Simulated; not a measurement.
Au(CO)(vinyl) (C3H3AuO), 8 atoms. Hardware: 4 threads of Arm Neoverse V1 on a shared host.

In the def2 sets Au takes a core potential; there is no spin–orbit coupling. Correlated methods freeze 4 core orbitals; core or outer-core shells of Au are correlated, in sets that lack core-valence functions.

(1) How many basis functions does each of these runs have, and roughly what does it cost? PBE0-D4/def2-TZVP, charge 0 triplet, energy, from earlier orbitals; r2SCAN-D4/def2-TZVP, charge 0 triplet, energy, from earlier orbitals; B97M-V/def2-TZVP, charge 0 triplet, energy, from earlier orbitals; PBE0-D4/def2-SVP, charge 1 doublet at the geometry of the charge 0 singlet, energy with a search over starts; PBE-D4/def2-TZVP, charge 1 doublet at the geometry of the charge 0 singlet, energy, from earlier orbitals; PBE0-D4/def2-SVP, charge -1 doublet at the geometry of the charge 0 singlet, energy with a search over starts; PBE0-D4/def2-TZVP, charge 0 unrestricted singlet, energy, from earlier orbitals; PBE-D4/def2-TZVPD, charge 0 singlet, energy, from earlier orbitals; LC-ωPBE/def2-TZVP, charge 0 triplet, energy, from earlier orbitals; PBE0-D4/def2-SVP, charge 0 singlet, energy with a search over starts; PBE0-D4/def2-SVP, charge 0 unrestricted singlet, energy with a search over starts; CCSD(T)/def2-TZVP, charge 0 singlet, energy, from earlier orbitals.

Answers

(1) Other jobs shared the machine, so times can vary by a factor of up to 3. A dash marks memory too small to be measured apart from the calling script's.

| run | functions | fitting or Cholesky vectors | wall time | peak host memory (GiB) |
| --- | --- | --- | --- | --- |
| PBE0-D4/def2-SVP, charge 0 singlet, energy with a search over starts | 103 | 1153 | 1.4 s | – |
| PBE0-D4/def2-SVP, charge 0 unrestricted singlet, energy with a search over starts | 103 | 1048 | 2.1 s | – |
| PBE-D4/def2-TZVPD, charge 0 singlet, energy, from earlier orbitals | 221 | 1227 | 2.5 s | – |
| LC-ωPBE/def2-TZVP, charge 0 triplet, energy, from earlier orbitals | 182 | 1181 | 3.3 s | – |
| PBE0-D4/def2-TZVP, charge 0 triplet, energy, from earlier orbitals | 182 | 1234 | 3.5 s | – |
| PBE-D4/def2-TZVP, charge 1 doublet at the geometry of the charge 0 singlet, energy, from earlier orbitals | 182 | 1181 | 3.8 s | – |
| PBE0-D4/def2-TZVP, charge 0 unrestricted singlet, energy, from earlier orbitals | 182 | 1234 | 5.5 s | – |
| r2SCAN-D4/def2-TZVP, charge 0 triplet, energy, from earlier orbitals | 182 | 1181 | 6.5 s | – |
| PBE0-D4/def2-SVP, charge -1 doublet at the geometry of the charge 0 singlet, energy with a search over starts | 103 | 1048 | 8 s | – |
| PBE0-D4/def2-SVP, charge 1 doublet at the geometry of the charge 0 singlet, energy with a search over starts | 103 | 1048 | 8 s | – |
| B97M-V/def2-TZVP, charge 0 triplet, energy, from earlier orbitals | 182 | 1181 | 13 s | – |
| CCSD(T)/def2-TZVP, charge 0 singlet, energy, from earlier orbitals | 182 | 1328 | 97 s | 2.4 |
